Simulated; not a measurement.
## Nudged elastic band run: BBrFH4N

The input (input.yaml):

```yaml
crystal:
  periodic: [false, false, false]
  atoms:
    - { symbol: B, position_ang: [0.085791, -0.574842, 0.192668] }
    - { symbol: "N", position_ang: [0.046379, -0.229527, 1.545713] }
    - { symbol: H, position_ang: [-0.800917, -0.237699, 2.07422] }
    - { symbol: H, position_ang: [0.876577, -0.148636, 2.09893] }
    - { symbol: F, position_ang: [1.261816, -0.672517, -0.412076] }
    - { symbol: H, position_ang: [-0.911783, -0.769146, -0.438644] }
    - { symbol: Br, position_ang: [-0.60682, 3.665771, 1.566272] }
    - { symbol: H, position_ang: [-0.281645, 2.300099, 1.424319] }
basis:
  gaussian: { orbitals: def2-SVP }
hamiltonian:
  xc: hf
neb:
  order_check: false
  images: 9
  f_tol: 0.03
  max_iterations: 60
  final_atoms:
    - { symbol: B, position_ang: [-0.01532409, 0.46053525, 0.1941965] }
    - { symbol: "N", position_ang: [-0.13818391, 0.16618978, 1.80465826] }
    - { symbol: H, position_ang: [-0.25983811, -0.82181539, 1.97254536] }
    - { symbol: H, position_ang: [0.70395395, 0.47062592, 2.27094622] }
    - { symbol: F, position_ang: [1.08219441, -0.24270385, -0.19335999] }
    - { symbol: H, position_ang: [-1.06054923, 0.14567622, -0.31246644] }
    - { symbol: Br, position_ang: [0.27379905, 2.48922331, 0.1094113] }
    - { symbol: H, position_ang: [-0.91665407, 0.66577175, 2.2054708] }
  initial_path:
    images:
      - { positions_ang: [[0.085791, -0.574842, 0.192668], [0.046379, -0.229527, 1.545713], [-0.800917, -0.237699, 2.07422], [0.876577, -0.148636, 2.09893], [1.261816, -0.672517, -0.412076], [-0.911783, -0.769146, -0.438644], [-0.60682, 3.665771, 1.566272], [-0.281645, 2.300099, 1.424319]] }
      - { positions_ang: [[0.0714808, -0.47381151, 0.16062961], [0.03296851, -0.17099377, 1.62207155], [-0.82273004, -0.2226889, 2.15104354], [0.87109306, -0.04630255, 2.16992419], [1.2432959, -0.5632092, -0.45046693], [-0.93044623, -0.63574432, -0.46703322], [-0.53936265, 3.36868131, 1.37489214], [-0.25690136, 2.07757193, 1.49034111]] }
      - { positions_ang: [[0.0571706, -0.37278102, 0.12859123], [0.01955802, -0.11246053, 1.69843011], [-0.84454308, -0.2076788, 2.22786708], [0.86560912, 0.05603091, 2.24091838], [1.2247758, -0.45390139, -0.48885786], [-0.94910945, -0.50234264, -0.49542244], [-0.4719053, 3.07159162, 1.18351228], [-0.23215772, 1.85504485, 1.55636322]] }
      - { positions_ang: [[0.0428604, -0.27175053, 0.09655284], [0.00614754, -0.0539273, 1.77478866], [-0.86635613, -0.1926687, 2.30469062], [0.86012519, 0.15836436, 2.31191257], [1.2062557, -0.34459359, -0.52724879], [-0.96777268, -0.36894096, -0.52381166], [-0.40444794, 2.77450192, 0.99213243], [-0.20741407, 1.63251778, 1.62238534]] }
      - { positions_ang: [[0.02855019, -0.17072004, 0.06451445], [-0.00726295, 0.00460594, 1.85114722], [-0.88816917, -0.17765859, 2.38151416], [0.85464125, 0.26069782, 2.38290676], [1.1877356, -0.23528578, -0.56563972], [-0.98643591, -0.23553927, -0.55220088], [-0.33699059, 2.47741223, 0.80075257], [-0.18267043, 1.4099907, 1.68840745]] }
      - { positions_ang: [[0.01423999, -0.06968955, 0.03247606], [-0.02067344, 0.06313917, 1.92750577], [-0.90998221, -0.16264849, 2.45833769], [0.84915731, 0.36303127, 2.45390094], [1.1692155, -0.12597798, -0.60403064], [-1.00509913, -0.10213759, -0.5805901], [-0.26953324, 2.18032254, 0.60937271], [-0.15792679, 1.18746363, 1.75442956]] }
      - { positions_ang: [[0.00832718, 0.03635541, 0.06482015], [-0.04417553, 0.08374929, 1.90293627], [-0.77995339, -0.29448187, 2.36117923], [0.82011664, 0.3845502, 2.41731], [1.15181128, -0.14932315, -0.52189651], [-1.01618915, -0.05257483, -0.52696537], [-0.16086678, 2.2421027, 0.50938043], [-0.30967225, 1.08312525, 1.84463781]] }
      - { positions_ang: [[0.00241436, 0.14240037, 0.09716424], [-0.06767763, 0.10435941, 1.87836677], [-0.64992457, -0.42631525, 2.26402076], [0.79107597, 0.40606913, 2.38071905], [1.13440706, -0.17266833, -0.43976238], [-1.02727917, -0.00301207, -0.47334064], [-0.05220032, 2.30388285, 0.40938815], [-0.4614177, 0.97878688, 1.93484606]] }
      - { positions_ang: [[-0.00349846, 0.24844533, 0.12950832], [-0.09117972, 0.12496953, 1.85379726], [-0.51989575, -0.55814863, 2.16686229], [0.76203529, 0.42758806, 2.34412811], [1.11700285, -0.1960135, -0.35762825], [-1.03836919, 0.04655069, -0.4197159], [0.05646613, 2.365663, 0.30939586], [-0.61316316, 0.8744485, 2.02505431]] }
      - { positions_ang: [[-0.00941127, 0.35449029, 0.16185241], [-0.11468181, 0.14557966, 1.82922776], [-0.38986693, -0.68998201, 2.06970383], [0.73299462, 0.44910699, 2.30753716], [1.09959863, -0.21935867, -0.27549412], [-1.04945921, 0.09611345, -0.36609117], [0.16513259, 2.42744316, 0.20940358], [-0.76490861, 0.77011013, 2.11526256]] }
      - { positions_ang: [[-0.01532409, 0.46053525, 0.1941965], [-0.13818391, 0.16618978, 1.80465826], [-0.25983811, -0.82181539, 1.97254536], [0.70395395, 0.47062592, 2.27094622], [1.08219441, -0.24270385, -0.19335999], [-1.06054923, 0.14567622, -0.31246644], [0.27379905, 2.48922331, 0.1094113], [-0.91665407, 0.66577175, 2.2054708]] }
```

Command:

```bash
$ dft run input.yaml --threads 1 --pin off --max-ram 2048MiB --backend cpu --events-out ev --progress --plain --runs-dir out
```

Output, in part (warnings, iteration lines, the closing report on the highest movable image, with atoms numbered from 0):

```
NEB end point (image 0): max|allowed force component| = 2.520e-2 eV/Å (the criterion of neb.relax_end_points is 1.000e-2)
NEB end point (image 10): max|allowed force component| = 1.653e-2 eV/Å (the criterion of neb.relax_end_points is 1.000e-2)
NEB iter   1: max|band force component| = 8.655e0 eV/Å  barrier→ = 4.0033 eV  barrier← = 4.2789 eV  Δτ_max = 0.2000 Å  (388 SCF iters)
NEB iter   2: max|band force component| = 3.807e0 eV/Å  barrier→ = 2.1623 eV  barrier← = 2.4379 eV  Δτ_max = 0.2000 Å  (299 SCF iters)
NEB iter   3: max|band force component| = 5.469e0 eV/Å  barrier→ = 1.5305 eV  barrier← = 1.8061 eV  Δτ_max = 0.1011 Å  (305 SCF iters)
NEB iter   4: max|band force component| = 1.480e0 eV/Å  barrier→ = 1.1182 eV  barrier← = 1.3938 eV  Δτ_max = 0.1955 Å  (303 SCF iters)
NEB iter   5: max|band force component| = 1.043e0 eV/Å  barrier→ = 0.8950 eV  barrier← = 1.1706 eV  Δτ_max = 0.0644 Å  (309 SCF iters)
NEB iter   6: max|band force component| = 7.863e-1 eV/Å  barrier→ = 0.8537 eV  barrier← = 1.1293 eV  Δτ_max = 0.0477 Å  (315 SCF iters)
NEB iter   7: max|band force component| = 4.979e-1 eV/Å  barrier→ = 0.8203 eV  barrier← = 1.0959 eV  CI = image 5  Δτ_max = 0.1987 Å  (307 SCF iters)
NEB iter   8: max|band force component| = 9.057e-1 eV/Å  barrier→ = 0.8586 eV  barrier← = 1.1341 eV  CI = image 5  Δτ_max = 0.0638 Å  (308 SCF iters)
NEB iter   9: max|band force component| = 6.718e-1 eV/Å  barrier→ = 0.8482 eV  barrier← = 1.1238 eV  CI = image 5  Δτ_max = 0.0827 Å  (320 SCF iters)
NEB iter  10: max|band force component| = 4.691e-1 eV/Å  barrier→ = 0.8433 eV  barrier← = 1.1189 eV  CI = image 5  Δτ_max = 0.0454 Å  (314 SCF iters)
NEB iter  11: max|band force component| = 3.777e-1 eV/Å  barrier→ = 0.8425 eV  barrier← = 1.1181 eV  CI = image 5  Δτ_max = 0.0154 Å  (285 SCF iters)
NEB iter  12: max|band force component| = 1.128e-1 eV/Å  barrier→ = 0.8408 eV  barrier← = 1.1164 eV  CI = image 5  Δτ_max = 0.0178 Å  (269 SCF iters)
NEB iter  13: max|band force component| = 5.013e-2 eV/Å  barrier→ = 0.8408 eV  barrier← = 1.1164 eV  CI = image 5  Δτ_max = 0.0090 Å  (267 SCF iters)
NEB iter  14: max|band force component| = 4.191e-2 eV/Å  barrier→ = 0.8407 eV  barrier← = 1.1163 eV  CI = image 5  Δτ_max = 0.0071 Å  (238 SCF iters)
NEB iter  15: max|band force component| = 2.416e-2 eV/Å  barrier→ = 0.8407 eV  barrier← = 1.1163 eV  CI = image 5  Δτ_max = 0.0000 Å  (553 SCF iters)
Total energy: -74911.37613113 eV, -2752.9422960647 hartree
Atom 0 at     0.015591    -0.204070     0.245068 Å, force    -0.000767    -0.001926     0.001911 eV/Å
Atom 1 at    -0.020008     0.183191     1.694287 Å, force     0.004706    -0.003442     0.002222 eV/Å
Atom 2 at    -0.808255    -0.166162     2.216689 Å, force    -0.000649     0.004513    -0.003061 eV/Å
Atom 3 at     0.843383     0.031861     2.194797 Å, force    -0.001254    -0.001334     0.000473 eV/Å
Atom 4 at     1.196351    -0.350799    -0.267092 Å, force     0.000644     0.001681    -0.002520 eV/Å
Atom 5 at    -0.985857    -0.438487    -0.340025 Å, force    -0.000098    -0.001119     0.000450 eV/Å
Atom 6 at    -0.407360     2.977729     0.736270 Å, force     0.000318     0.000130     0.000741 eV/Å
Atom 7 at    -0.164448     1.300240     1.571408 Å, force    -0.002899     0.001499    -0.000216 eV/Å
Dipole moment:     0.057089    -1.730611     0.727104 e Å
```

It converged. A vibrational analysis at the climbing image gives one clearly imaginary mode, 154i cm⁻¹: a first-order saddle point. The orbitals stay closed-shell, which can raise the energy where a bond breaks towards radicals; this wasn't checked here.

Final band (atoms are numbered from 1 in the order of the input):

| image | path coordinate (Å) | energy (eV) | Br7–H8 (Å) | B1–Br7 (Å) | N2–H8 (Å) |
| --- | --- | --- | --- | --- | --- |
| 0 | 0.00 | 0.00 | 1.41 | 4.51 | 2.55 |
| 1 | 0.40 | 0.00 | 1.41 | 4.27 | 2.52 |
| 2 | 0.80 | 0.02 | 1.41 | 3.94 | 2.35 |
| 3 | 1.20 | 0.12 | 1.42 | 3.59 | 2.05 |
| 4 | 1.60 | 0.46 | 1.50 | 3.30 | 1.63 |
| 5 | 2.00 | 0.84 | 1.89 | 3.25 | 1.13 |
| 6 | 2.55 | 0.71 | 2.09 | 2.79 | 1.05 |
| 7 | 3.09 | 0.09 | 2.30 | 2.25 | 1.01 |
| 8 | 3.64 | -0.20 | 2.72 | 2.06 | 1.01 |
| 9 | 4.19 | -0.25 | 2.85 | 2.05 | 1.01 |
| 10 | 4.73 | -0.28 | 3.02 | 2.05 | 1.01 |

Time of the run: 4.5 min on 1 thread of Arm Neoverse V1 (shared host), peak memory 0.19 GiB.
